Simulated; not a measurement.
Polarisability of the polonium ion Po+, [Hg] 6p3, at imaginary frequency. Calculated with a radial shooting solver on a logarithmic mesh with Libxc functionals: scalar-relativistic Kohn-Sham, LDA (Slater exchange, VWN5 correlation), spin-polarised, spherical densities, finite nucleus; open shells are filled with parallel spins first (spin-orbit coupling, left out, can overturn this in heavy ions); Fermi nuclear charge, rms radius 5.5628 fm. Response by self-consistent Sternheimer equations with the Hartree and adiabatic LDA kernel, the relativistic mass of each level held fixed and spin-orbit coupling left out.

w (hartree),alpha1(iw) (bohr^3)
0.00266,25.74
0.0143,25.71
0.0360,25.56
0.0697,25.07
0.118,23.94
0.186,21.79
0.280,18.48
0.413,14.39
0.605,10.26
0.892,6.791
1.35,4.223
2.12,2.429
3.59,1.200
6.94,0.4473
17.5,0.1054

Static values: alpha1 = 25.74 bohr^3 (3.814 angstrom^3; uncoupled 40.51).

The calculation behind this took 1.7 s of wall time on one thread (processor not recorded).
